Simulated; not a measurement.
Starting geometry of a relaxation: SiHCl (intended: SMILES [SiH]Cl), positions of Si1 and Cl3 exchanged.

```xyz
3

Si    -1.3753     0.3623    -0.5294
H      1.2097    -0.3052    -0.2468
Cl     0.1657    -0.0570     0.7762
```
Charge 0, spin multiplicity 1.

The numbers are results of frozen-core CCSD(T)/def2-TZVP, restricted, not measurements.

The run did not converge; its last values are not results. Cause: geometry relaxation stalled after 77 steps at max|allowed force component| = 1.49e2 eV/Å: a line search along the steepest descent rejected every trial down to a displacement of 9.8e-6 Å, where the energy changed by +2.42e1 eV against the -3.12e-3 eV the forces predict. By then the H atom had moved away from SiCl, a broken bond that a restricted reference describes poorly.

It made 77 energy evaluations.
